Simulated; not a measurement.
Reactions of CH4BrInO2 (`C[O][In]([OH])[Br]`).

Gas-phase electronic energies from the program, PBE0-D4/def2-TZVP geometries. CCSD(T)/CBS adds triple-zeta CCSD(T) − MP2 to the extrapolated MP2 energy (def2 sets, frozen cores). This one scheme is used for every species. Elements past krypton have def2 core potentials. For Br, In outer-core shells are correlated without core-valence functions, which leaves a few kJ/mol of doubt a bond. Scalar relativity is left out up to krypton. One conformer a species, not always the lowest.

(1) Order these by ΔE at CCSD(T)/CBS, lowest first. (Estimate.)
A. `C[O][In]([OH])[Br]` + `F[SiH3]` → `[OH][InH][Br]` + `CO[SiH2]F`
B. `C[O][In]([OH])[Br]` + `OC1=CC1` → `COC1=CC1` + `[OH][In]([OH])[Br]`
C. `C[O][In]([OH])[Br]` + H₂ → `[OH][InH][Br]` + CH₃OH
D. `C[O][In]([OH])[Br]` + H₂S → `[OH][In]([SH])[Br]` + CH₃OH
E. `C[O][In]([OH])[Br]` + `CC(C)N` → `CCC(C)N` + `[OH][In]([OH])[Br]`

Largest T1 diagnostic: 0.015, for `C[O][In]([OH])[Br]`.

Results:

(1) A (-95.7 kJ/mol), D (-70.8 kJ/mol), E (-60.0 kJ/mol), B (-22.9 kJ/mol), C (+0.7 kJ/mol).

Wall times of runs on species here: PBE0-D4/def2-TZVP vibrational analysis (9 runs), 0.15 s to 4 min each. They ran on 2 to 4 threads of Arm Neoverse V2 or Intel Xeon Platinum 8375C (where recorded). Some shared hosts; development build.
